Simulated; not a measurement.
The numbers below are computed, except where a source is named.
All-electron atom: the plutonium ion Pu91+ in [He] 2s1.

Code: a radial shooting solver on a logarithmic mesh with Libxc functionals. Model: Dirac Kohn-Sham, PBE, spin-unpolarised, spherical densities, point nucleus.

Energy parts (eV):
part                      energy
total                 -311110.84
kinetic                430202.41
electron-nucleus      -744594.95
Hartree                  5614.98
exchange-correlation    -2333.27

Orbitals (lengths in bohr, moments of r in powers of bohr; <r^-3> diverges for s and p1/2; r(max) is where P^2 peaks):
1s1/2: occ. 2; eigenvalue (eV) -135786.2; r(max) 0.007775
2s1/2: occ. 1; eigenvalue (eV) -34543.68; r(max) 0.04574

The highest occupied level is 2s1/2 at -34544 eV. The density falls to 0.001 e/bohr^3 at r = 0.21 bohr. Summed over all electrons, <r^2> = 0.003813 bohr^2, which gives a Langevin (diamagnetic) susceptibility term of -0.00302 x 10^-6 cm^3/mol. For comparison, the ionisation energy in NIST's Atomic Spectra Database is 34626 eV (theoretical). In exact Kohn-Sham theory the highest level is minus the ionisation energy; the functional's error, spin-orbit coupling or QED terms that a run lacks, the filling of open shells and the uncertainty of a tabulated value can all part the two.

Beside tabulated values, note that spin-unpolarised runs miss the spin-polarisation part of the exchange energy of open shells.

Run time: the calculation behind this took 0.03 s (wall time) on one thread (processor not recorded).
